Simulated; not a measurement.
Values are calculated unless marked as measured or tabulated.
Species: Th+. Configuration: [Rn] 7s2 7p1 (not the ground configuration). Level of theory: Dirac Kohn-Sham, PBE, spin-unpolarised, spherical densities, point nucleus; open shells fill j = l - 1/2 first (a radial shooting solver on a logarithmic mesh with Libxc functionals).

Normalised radial functions P(r) = r R(r) (large component), r in bohr:

r,5d3/2,6p1/2,6p3/2
0.0007707,0.0000,0.0075,0.0007
0.001255,0.0001,0.0117,0.0017
0.002045,0.0003,0.0189,0.0041
0.003332,0.0009,0.0312,0.0098
0.005384,0.0027,0.0520,0.0220
0.008771,0.0087,0.0864,0.0471
0.01429,0.0273,0.1333,0.0904
0.02309,0.0786,0.1696,0.1423
0.03762,0.2006,0.1293,0.1508
0.06128,0.3921,-0.0585,0.0194
0.09983,0.4431,-0.2364,-0.1968
0.1613,-0.0325,0.0057,-0.0923
0.2628,-0.6590,0.3321,0.2959
0.4282,-0.0502,-0.2108,-0.0436
0.6919,1.1078,-0.3942,-0.4509
1.127,0.9252,0.6107,0.3649
1.836,0.2189,0.8347,0.8550
2.991,0.0120,0.2516,0.3570
4.834,0.0001,0.0188,0.0403
7.875,0.0000,0.0002,0.0007
12.83,0.0000,0.0000,0.0000

5d3/2: eigenvalue -104.46 eV, 2 radial nodes at r = 0.158, 0.436 bohr, <r> = 0.913 bohr, 90 % of the charge inside 1.33 bohr. 6p1/2: eigenvalue -38.726 eV, 4 radial nodes at r = 0.0543, 0.160, 0.375, 0.858 bohr, <r> = 1.70 bohr, 90 % of the charge inside 2.43 bohr. 6p3/2: eigenvalue -30.613 eV, 4 radial nodes at r = 0.0640, 0.180, 0.416, 0.952 bohr, <r> = 1.91 bohr, 90 % of the charge inside 2.74 bohr.

Time and hardware: the calculation behind this needed 0.23 s on one thread (processor not recorded).
